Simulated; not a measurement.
Spin states of PdO, started linear. Each multiplicity (1, 3, 5) was relaxed separately from this start (or a copy with other small noise):

```xyz
2

Pd     0.0348     0.0003    -0.9398
O     -0.0348    -0.0003     0.9398
```

Charge 0. Energies are electronic, without zero-point terms. Only these multiplicities were tried. The multiplicity alone is fixed; the spatial state is the one that the search reached.

Results with PBE0/def2-TZVP with def2 ECPs (unrestricted):

```
state                          ΔE (kcal/mol)  <S²>  point group     bonding  Hessian
-----------------------------  -------------  ----  -----------  ----------  -------
broken-symmetry M_S = 0 state            3.9  1.01          C∞v  same bonds  minimum
triplet                                  0.0  2.01          C∞v  same bonds  minimum
quintet                                 37.6  6.02          C∞v  same bonds  minimum
```

- broken-symmetry M_S = 0 state: Bond lengths (Å): Pd1–O2 1.830.
- triplet: Bonds (Å): Pd1–O2 1.830.
- quintet: Distances (Å): Pd1–O2 1.792.

Spin–orbit coupling is left out, which matters for heavy atoms.
broken-symmetry M_S = 0 state: With <S²> = 1.01, this M_S = 0 solution mixes singlet and triplet and is not a pure singlet.
